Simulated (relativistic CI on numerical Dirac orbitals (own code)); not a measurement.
**Hyperfine structure of Ac¹⁸⁺, mass number 227**

Method of calculation: Dirac-Coulomb-Breit CI, separate exchange-only KLI orbitals for each configuration, model QED, unscaled Slater integrals (own radial code, finite nucleus).

CI space (outside the closed core [Kr] 4d10 4f14): 5s2 5p6 5d3, 5s2 5p6 5d2 5f, 5s2 5p5 5d4, 5s2 5p6 5d2 6s, 5s2 5p6 5d2 5g, 5s 5p6 5d4, 5s2 5p6 5d2 6p, 5s2 5p6 5d 5f 6s, 5s2 5p6 5d 6s 6p, 5s2 5p6 5d2 6d, 5s2 5p6 5d 5f2, 5s2 5p6 5f3, 5s2 5p6 5f2 6s, 5s2 5p6 5f2 5g, 5s2 5p6 5f2 6p, 5s2 5p6 5d 6s2, 5s2 5p6 5f 6s2, 5s2 5p6 5g 6s2, 5s2 5p6 6s2 6p, 5s2 5p6 5d 5f 6p, 5s2 5p6 5f 6s 6p, 5s2 5p6 5f 5g 6p, 5s2 5p6 5f 6p2, 5s2 5p6 5d 5g2, 5s2 5p6 5f 5g2, 5s2 5p6 5g2 6s, 5s2 5p6 5g3, 5s2 5p6 5g2 6p, 5p6 5d5, 5p5 5d6. Double excitations out of closed p, d and f shells are left out; levels of such configurations are missing from the list, as are those of other unlisted configurations, and high levels can miss mixing partners. These lack a partner that the ground configuration has and come out too high: 5s2 5p6 5d2 6d.

Nuclear spin I = 3/2, μ = 1.1 μN, Q = 1.74 b (tables of Stone and Pyykkö). The electronic factors are computed for point nuclear moments, without core polarisation or the Bohr-Weisskopf and QED corrections.

| Level | E (cm⁻¹) | A (MHz) | B (MHz) |
| --- | --- | --- | --- |
| 5s2 5p6 5d3 4F_3/2 | 0.0 | 7364 | -10700 |
| 5s2 5p6 5d3 4F_5/2 | 50103.1 | 4139 | -6130 |
| 5s2 5p6 5d3 4P_1/2 | 68746.2 | -3186 |  |
| 5s2 5p6 5d3 4P_5/2 | 101223.0 | 2305 | 15300 |
| 5s2 5p6 5d3 4F_7/2 | 116828.9 | 3493 | -15.7 |
| 5s2 5p6 5d3 4F_9/2 | 124076.9 | 3506 | 3500 |
| 5s2 5p6 5d3 2P_1/2 | 134317.4 | -1430 |  |
| 5s2 5p6 5d3 2D_5/2 | 140745.5 | 1660 | 15900 |

Levels with J = 0, under 50 % of one LS term, or S terms without an open s electron are left out. Small factors come from cancelling terms and can be off by tens of per cent or more.

At this charge energies of transitions that change n are usually good to better than 1 %, and those within a shell (Δn = 0) to a few per cent. Terms inside the open d or f shell come out 10 to 20 % too wide with unscaled integrals.

Q: Give the hyperfine levels of 5s2 5p6 5d3 4F_3/2 relative to its centre of gravity.

A: With K = F(F + 1) − I(I + 1) − J(J + 1), E = AK/2 + B[¾K(K + 1) − I(I + 1)J(J + 1)]/[2I(2I − 1)J(2J − 1)]: F = 0: -40940, F = 1: -22920, F = 2: 2472, F = 3: 13900 MHz.

LS names give the leading component of a level, which can be under half, so a name can repeat, a term be missing and a line seem to break the LS rules.

The calculation behind this needed 4.9 s on one thread of Arm Neoverse N1. The host was shared with other jobs, which can slow a run.
